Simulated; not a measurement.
Program: an electronic-structure code.

Input file:

```yaml
crystal:
  periodic: [false, false, false]
  atoms:
    - { symbol: Al, position_ang: [-0.8874, 0.0004, -0.8787] }
    - { symbol: O, position_ang: [1.1637, 0.7006, -1.0743] }
    - { symbol: F, position_ang: [-1.0478, -1.4634, -1.6108] }
    - { symbol: F, position_ang: [-2.0791, 1.1253, -0.9661] }
    - { symbol: H, position_ang: [0.715, 0.2248, 0.0291] }
    - { symbol: C, position_ang: [0.0559, -0.1721, 1.1996] }
    - { symbol: H, position_ang: [1.9145, 0.3195, -1.5238] }
    - { symbol: H, position_ang: [0.4958, 0.6555, 1.7556] }
    - { symbol: H, position_ang: [-0.9343, -0.3032, 1.6518] }
    - { symbol: H, position_ang: [0.6037, -1.0875, 1.4176] }
basis:
  gaussian: { orbitals: def2-SVP }
hamiltonian:
  xc: b3lyp
neb:
  order_check: false
  images: 0
  f_tol: 0.03
  max_iterations: 8
  final_atoms:
    - { symbol: Al, position_ang: [-0.8874, 0.0004, -0.8787] }
    - { symbol: O, position_ang: [1.1637, 0.7006, -1.0743] }
    - { symbol: F, position_ang: [-1.0478, -1.4634, -1.6108] }
    - { symbol: F, position_ang: [-2.0791, 1.1253, -0.9661] }
    - { symbol: H, position_ang: [0.715, 0.2248, 0.0291] }
    - { symbol: C, position_ang: [0.0559, -0.1721, 1.1996] }
    - { symbol: H, position_ang: [1.9145, 0.3195, -1.5238] }
    - { symbol: H, position_ang: [0.4958, 0.6555, 1.7556] }
    - { symbol: H, position_ang: [-0.9343, -0.3032, 1.6518] }
    - { symbol: H, position_ang: [0.6037, -1.0875, 1.4176] }
  initial_path:
    images:
      - { positions_ang: [[-0.8874, 0.0004, -0.8787], [1.1637, 0.7006, -1.0743], [-1.0478, -1.4634, -1.6108], [-2.0791, 1.1253, -0.9661], [0.715, 0.2248, 0.0291], [0.0559, -0.1721, 1.1996], [1.9145, 0.3195, -1.5238], [0.4958, 0.6555, 1.7556], [-0.9343, -0.3032, 1.6518], [0.6037, -1.0875, 1.4176]] }
      - { positions_ang: [[-0.8874, 0.0004, -0.8787], [1.1637, 0.7006, -1.0743], [-1.0478, -1.4634, -1.6108], [-2.0791, 1.1253, -0.9661], [0.715, 0.2248, 0.0291], [0.0559, -0.1721, 1.1996], [1.9145, 0.3195, -1.5238], [0.4958, 0.6555, 1.7556], [-0.9343, -0.3032, 1.6518], [0.6037, -1.0875, 1.4176]] }
      - { positions_ang: [[-0.8874, 0.0004, -0.8787], [1.1637, 0.7006, -1.0743], [-1.0478, -1.4634, -1.6108], [-2.0791, 1.1253, -0.9661], [0.715, 0.2248, 0.0291], [0.0559, -0.1721, 1.1996], [1.9145, 0.3195, -1.5238], [0.4958, 0.6555, 1.7556], [-0.9343, -0.3032, 1.6518], [0.6037, -1.0875, 1.4176]] }
      - { positions_ang: [[-0.8874, 0.0004, -0.8787], [1.1637, 0.7006, -1.0743], [-1.0478, -1.4634, -1.6108], [-2.0791, 1.1253, -0.9661], [0.715, 0.2248, 0.0291], [0.0559, -0.1721, 1.1996], [1.9145, 0.3195, -1.5238], [0.4958, 0.6555, 1.7556], [-0.9343, -0.3032, 1.6518], [0.6037, -1.0875, 1.4176]] }
      - { positions_ang: [[-0.8874, 0.0004, -0.8787], [1.1637, 0.7006, -1.0743], [-1.0478, -1.4634, -1.6108], [-2.0791, 1.1253, -0.9661], [0.715, 0.2248, 0.0291], [0.0559, -0.1721, 1.1996], [1.9145, 0.3195, -1.5238], [0.4958, 0.6555, 1.7556], [-0.9343, -0.3032, 1.6518], [0.6037, -1.0875, 1.4176]] }
      - { positions_ang: [[-0.8874, 0.0004, -0.8787], [1.1637, 0.7006, -1.0743], [-1.0478, -1.4634, -1.6108], [-2.0791, 1.1253, -0.9661], [0.715, 0.2248, 0.0291], [0.0559, -0.1721, 1.1996], [1.9145, 0.3195, -1.5238], [0.4958, 0.6555, 1.7556], [-0.9343, -0.3032, 1.6518], [0.6037, -1.0875, 1.4176]] }
      - { positions_ang: [[-0.8874, 0.0004, -0.8787], [1.1637, 0.7006, -1.0743], [-1.0478, -1.4634, -1.6108], [-2.0791, 1.1253, -0.9661], [0.715, 0.2248, 0.0291], [0.0559, -0.1721, 1.1996], [1.9145, 0.3195, -1.5238], [0.4958, 0.6555, 1.7556], [-0.9343, -0.3032, 1.6518], [0.6037, -1.0875, 1.4176]] }
      - { positions_ang: [[-0.8874, 0.0004, -0.8787], [1.1637, 0.7006, -1.0743], [-1.0478, -1.4634, -1.6108], [-2.0791, 1.1253, -0.9661], [0.715, 0.2248, 0.0291], [0.0559, -0.1721, 1.1996], [1.9145, 0.3195, -1.5238], [0.4958, 0.6555, 1.7556], [-0.9343, -0.3032, 1.6518], [0.6037, -1.0875, 1.4176]] }
      - { positions_ang: [[-0.8874, 0.0004, -0.8787], [1.1637, 0.7006, -1.0743], [-1.0478, -1.4634, -1.6108], [-2.0791, 1.1253, -0.9661], [0.715, 0.2248, 0.0291], [0.0559, -0.1721, 1.1996], [1.9145, 0.3195, -1.5238], [0.4958, 0.6555, 1.7556], [-0.9343, -0.3032, 1.6518], [0.6037, -1.0875, 1.4176]] }
```

Launched with:

```bash
$ dft run input.yaml --threads 2 --pin off --max-ram 3072MiB --backend cpu --events-out ev --progress --plain --runs-dir out
```

What happens when this is run?

The program refused the input.

```
Error: 3 input errors — fix all and re-run
  1. invalid value for `neb.images`: must be ≥ 1; got 0
  2. invalid value for `neb.initial_path`: its number of entries is 9 where neb.images is 0 — a listed band holds both endpoints and every movable image in path order, neb.images + 2 = 2 entries, and is never re-spaced: set neb.images to 7, or list 2 entries
  3. invalid value for `neb.final_atoms`: is identical to crystal.atoms — the two endpoints must differ for a path to exist
```

The B3LYP/def2-SVP path search behind this (10 atoms in its input) lasted 0.04 s of wall time on 2 threads of Arm Neoverse N1. The host was shared with other jobs. The program was a development build.
